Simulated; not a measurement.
Sc3+, 18 electrons, occupied as [Ar].

Method: non-relativistic Kohn-Sham, PBE, spin-polarised, spherical densities, point nucleus; computed with a radial shooting solver on a logarithmic mesh with Libxc functionals.

Energy parts (hartree):
total: -758.74697
kinetic: 758.07900
electron-nucleus: -1774.92972
Hartree: 295.95489
exchange-correlation: -37.85114

Orbitals (lengths in bohr, moments of r in powers of bohr):
orbital  occ.  eigenvalue (hartree)      <r>  <1/r>
1s          2             -161.8208  0.07360  20.53
2s          2             -18.47677   0.3460  4.250
2p          6             -15.46765   0.3086  4.182
3s          2              -3.15267    1.062  1.317
3p          6              -2.37300    1.131  1.206

The highest occupied level is 3p at -64.573 eV. Summed over all electrons, <r^2> = 12.56 bohr^2, which gives a Langevin (diamagnetic) susceptibility term of -9.95 x 10^-6 cm^3/mol. The density falls to 0.001 e/bohr^3 at r = 2.73 bohr.

Cost: the calculation behind this took 0.18 s (wall time) on one thread (processor not recorded).
